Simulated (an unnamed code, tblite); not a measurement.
Removing an electron: Ti(NMeEt)F3 (C₃H₈F₃NTi). The state is a singlet with charge 0. Geometry: PBE0-D4/def2-SVP. The unnamed code, gas phase; energy differences of separate SCF runs; the oxidised species was run as a doublet alone.

| atom | x (Å) | y (Å) | z (Å) |
| --- | --- | --- | --- |
| Ti1 | 1.9727 | 0.3951 | 0.3489 |
| N2 | 0.2843 | 0.3320 | -0.3600 |
| C3 | -0.4862 | 1.4143 | -0.9160 |
| C4 | -0.3448 | -0.9755 | -0.2844 |
| C5 | -1.3906 | -1.0941 | 0.8137 |
| H6 | -0.7964 | 1.1876 | -1.9531 |
| H7 | -1.3989 | 1.6192 | -0.3280 |
| H8 | 0.1143 | 2.3352 | -0.9336 |
| H9 | -0.7790 | -1.2207 | -1.2729 |
| H10 | 0.4455 | -1.7317 | -0.1209 |
| H11 | -1.8179 | -2.1079 | 0.8317 |
| H12 | -0.9348 | -0.8928 | 1.7946 |
| H13 | -2.2195 | -0.3859 | 0.6651 |
| F14 | 1.8442 | -0.1066 | 2.0271 |
| F15 | 2.5524 | 2.0307 | 0.1688 |
| F16 | 2.9548 | -0.7988 | -0.4810 |

The xTB rows come from tblite.

```tsv
level	−HOMO (eV)	vertical IE (eV)	−LUMO (eV)	HOMO–LUMO gap (eV)
PBE-D4/def2-TZVP	6.04	8.98	2.99	3.05
r2SCAN-D4/def2-TZVP	6.29	9.00	2.91	3.38
PBE0-D4/def2-TZVP	7.37	9.17	1.96	5.41
```

Q: Estimate the rows for GFN1-xTB, GFN2-xTB.

A: 
```tsv
level	−HOMO (eV)	vertical IE (eV)	−LUMO (eV)	HOMO–LUMO gap (eV)
GFN1-xTB	11.58	14.70	9.78	1.80
GFN2-xTB	10.12	13.48	7.82	2.30
```

Relaxing the oxidised species (PBE0-D4/def2-SVP) changes its energy by -0.50 eV at PBE0-D4/def2-TZVP, so the adiabatic ionisation energy to this nearest minimum is 8.67 eV. At PBE-D4/def2-TZVP it is 8.58 eV.   Raw xTB energy differences between charge states are shifted by several eV; the methods need an empirical correction for them.

Wall time of the runs with 16 atoms in the input: PBE-D4/def2-TZVP single point in the unnamed code (2 runs), 6 to 11 s each on 4 threads; r2SCAN-D4/def2-TZVP single point in the unnamed code (2 runs), 11 to 23 s each on 4 threads; PBE0-D4/def2-TZVP single point in the unnamed code (3 runs), 9.5 to 23 s each on 4 threads. They ran on Arm Neoverse V2. Each time covers all that its run computed. The hosts were shared, so the times are rough. The unnamed code was a development build.
